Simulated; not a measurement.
Task: Name a neutral molecule of C, F, O, Si and H with LUMO energy (PBE/def2-TZVPP) between -0.80 and -0.50 eV and size of the dipole moment (PBE/def2-TZVPP) between 1.60 and 1.90 D (PBE0-D4/def2-TZVP geometry).

Result: `CC(O)(F)[SiH2]F` (-0.79 eV, 1.80 D); `C[C@H]1O[Si@H]1F` (-0.76 eV, 1.70 D); `OC(O)(F)[SiH3]` (-0.51 eV, 1.87 D); `OC(F)([SiH3])CF` (-0.58 eV, 1.78 D); `OC(O)(F)O[SiH3]` (-0.71 eV, 1.82 D); `O[C@@H](F)[Si@H](O)F` (-0.70 eV, 1.63 D). Other molecules can fit too; these were computed, each in one conformer that needn't be the lowest.

Wall-clock time of a run on species here: PBE0-D4/def2-TZVP vibrational analysis, 1.9 min. It ran on 4 threads (processor not recorded). Development build of the program.
